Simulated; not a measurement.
Correlation energies from several functionals, in hartree. Species: K+ [Ar]; Sn3+ [Kr] 4d10 5s1; Sb3+ [Kr] 4d10 5s2; Tc [Kr] 4d5 5s2; Rn3+ [Hg] 6p3. All-electron calculation, non-relativistic Kohn-Sham, exchange-only LDA, spin-polarised, spherical densities, point nucleus. Program: a radial shooting solver on a logarithmic mesh with Libxc functionals. Every spin shell is full or empty, so the densities are truly spherical. Functionals are evaluated on that one density, not self-consistently.

functional	K+	Sn3+	Sb3+	Tc	Rn3+
PW92	-1.4692	-4.6186	-4.7259	-3.9328	-8.8231
PZ	-1.4667	-4.6163	-4.7247	-3.9251	-8.8298
Wigner	-0.93912	-2.5169	-2.5870	-2.1771	-4.4458
Chachiyo	-1.4432	-4.5592	-4.6657	-3.8736	-8.7290
PBEsol	-0.83818	-2.9005	-2.9654	-2.4399	-5.8103
P86	-0.82074	-2.9018	-2.9709	-2.4399	-5.8359
OP (B88)	-0.74795	-2.3720	-2.4259	-1.9999	-4.4630
B95	-0.84754	-3.1423	-3.2218	-2.5911	-6.4820
Tao-Mo	-0.66790	-2.4792	-2.5342	-2.0588	-5.0802

Time and hardware: 5 timed runs behind this took 0.13 to 0.32 s of wall time each (median 0.22 s), on one thread (processor not recorded).
